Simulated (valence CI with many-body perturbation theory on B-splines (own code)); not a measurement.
Values are calculated unless marked as measured or tabulated.
# Ladder of approximations for Ra XXXVIII

Level of theory: valence CI with perturbative core correlation (CI+MBPT): five valence electrons over a frozen Dirac-Fock core [Kr] 4d10, a basis of 7 s, 7 p, 7 d, 7 f, 4 g, 2 h functions for each j, with the one-electron correlation potential Σ1, the two-electron term Σ2, the three-electron term Σ3, Breit, model QED; selected CI, second order for the rest (own B-spline code, finite nucleus).

The last digits are not significant, and no measured levels were compared; by estimate large intervals hold to a few tenths of a per cent, small ones and those within an open d or f shell to about a per cent. Core correlation moves these levels by up to 8000 cm⁻¹, and in measured spectra 5 to 20 % of such shifts remained as error; rates that hang on mixing are uncertain with them. Among the levels kept, up to 630 cm⁻¹ of a level comes from second order outside the variational space, and about a tenth of that is noise between levels of different J, which matters for small intervals. Only levels of the ground parity were solved; by the run's estimate the other parity begins above the list, which can be wrong where configurations are misplaced.

Each rung adds one term. CI alone is the Dirac-Coulomb CI over the frozen core; QED comes last and gives the full result, which names the levels. Energies are above (4f5/2^5) J=5/2 on the same rung, in cm⁻¹. A blank means that the level has no clear partner on that rung.

Levels are named by their leading jj configuration (3d3/2^4 stands for four electrons in 3d with j = 3/2), which in mixed levels can hold well under half, so a name can repeat and another be missing. Letters in brackets count levels of one name in rising energy.

| Level | CI alone | + Σ1 | + Σ2 | + Σ3 | + Breit | Full |
| --- | --- | --- | --- | --- | --- | --- |
| (4f5/2^4 4f7/2) J=7/2 [a] | 54664 | 55553 | 57882 | 58215 | 55003 | 55309 |
| (4f5/2^4 4f7/2) J=5/2 | 66810 | 67663 | 69359 | 69446 | 66777 | 67061 |
| (4f5/2^4 4f7/2) J=3/2 [a] | 71914 | 72799 | 74574 | 74775 | 72120 | 72413 |
| (4f5/2^4 4f7/2) J=1/2 | 81172 | 82170 | 83888 | 83866 | 80687 | 81015 |
| (4f5/2^4 4f7/2) J=9/2 [a] | 87162 | 88344 | 90901 | 91208 | 85985 | 86380 |
| (4f5/2^4 4f7/2) J=15/2 | 99766 | 100674 | 102743 | 102289 | 95045 | 95331 |
| (4f5/2^4 4f7/2) J=11/2 [a] | 102824 | 103977 | 105910 | 106096 | 100189 | 100560 |
| (4f5/2^4 4f7/2) J=7/2 [b] | 105078 | 106347 | 108344 | 108655 | 103962 | 104375 |
| (4f5/2^4 4f7/2) J=13/2 | 110618 | 111725 | 113315 | 113187 | 106382 | 106732 |
| (4f5/2^4 4f7/2) J=9/2 [b] | 125805 | 127111 | 128257 | 128608 | 123098 | 123513 |
| (4f5/2^3 4f7/2^2) J=5/2 [a] | 137408 | 138918 | 140052 | 140821 | 136382 | 136854 |
| (4f5/2^4 4f7/2) J=11/2 [b] | 144970 | 146447 | 147529 | 148292 | 141642 | 142104 |
| (4f5/2^3 4f7/2^2) J=9/2 [a] | 148489 | 150120 | 153411 | 153561 | 147649 | 148180 |
| (4f5/2^3 4f7/2^2) J=5/2 [b] | 149099 | 150673 | 153084 | 153325 | 148532 | 149048 |
| (4f5/2^3 4f7/2^2) J=15/2 [a] | 155003 | 156858 | 161390 | 161451 | 151491 | 152100 |
| (4f5/2^3 4f7/2^2) J=3/2 [a] | 152263 | 154064 | 157964 | 158463 | 153053 | 153634 |
| (4f5/2^3 4f7/2^2) J=11/2 [a] | 157502 | 159248 | 162278 | 162574 | 155214 | 155783 |
| (4f5/2^3 4f7/2^2) J=13/2 [a] | 160189 | 162064 | 165560 | 165771 | 156917 | 157530 |
| (4f5/2^4 4f7/2) J=3/2 [b] | 164893 | 166205 | 163994 | 165540 | 161674 | 162068 |
| (4f5/2^3 4f7/2^2) J=1/2 | 163638 | 165322 | 169101 | 168832 | 164133 | 164670 |
| (4f5/2^3 4f7/2^2) J=17/2 [a] | 173384 | 175205 | 179085 | 179139 | 168183 | 168769 |
| (4f5/2^3 4f7/2^2) J=7/2 [a] | 170890 | 172657 | 174789 | 175049 | 169221 | 169775 |
| (4f5/2^3 4f7/2^2) J=7/2 [b] | 176919 | 178632 | 181405 | 181683 | 175481 | 176032 |
| (4f5/2^3 4f7/2^2) J=9/2 [b] |  |  | 190889 | 191136 | 184571 | 185131 |
| (4f5/2^3 4f7/2^2) J=15/2 [b] | 191373 | 193285 | 196285 | 196182 | 185943 | 186549 |
| (4f5/2^3 4f7/2^2) J=9/2 [c] |  |  | 193637 | 193832 | 186224 | 186835 |
| (4f5/2^3 4f7/2^2) J=19/2 | 196177 | 198120 | 201614 | 201694 | 188526 | 189142 |
| (4f5/2^3 4f7/2^2) J=5/2 [c] | 194576 | 196176 | 195900 | 196388 | 191860 | 192339 |
| (4f5/2^3 4f7/2^2) J=11/2 [b] | 196006 | 197952 | 200669 | 200753 | 192334 | 192948 |
| (4f5/2^3 4f7/2^2) J=21/2 | 202231 | 204139 | 207364 | 207569 | 193025 | 193626 |
| (4f5/2^3 4f7/2^2) J=13/2 [b] | 200436 | 202378 | 205626 | 205400 | 195987 | 196597 |

Task: How does the ionisation energy move along the ladder, and which term matters most?

Result: CI alone 1575.8, + Σ1 1579.4, + Σ2 1592.7, + Σ3 1592.8, + Breit 1592.2, + QED 1592.3 eV. The largest step is Σ2, 13.3 eV. NIST lists 1610 ± 80 eV (theoretical).

Cost: the calculation behind this took 18 min on one thread of Intel Xeon Platinum 8259CL (Skylake/Cascade Lake). The host was shared with other jobs, which can slow a run.
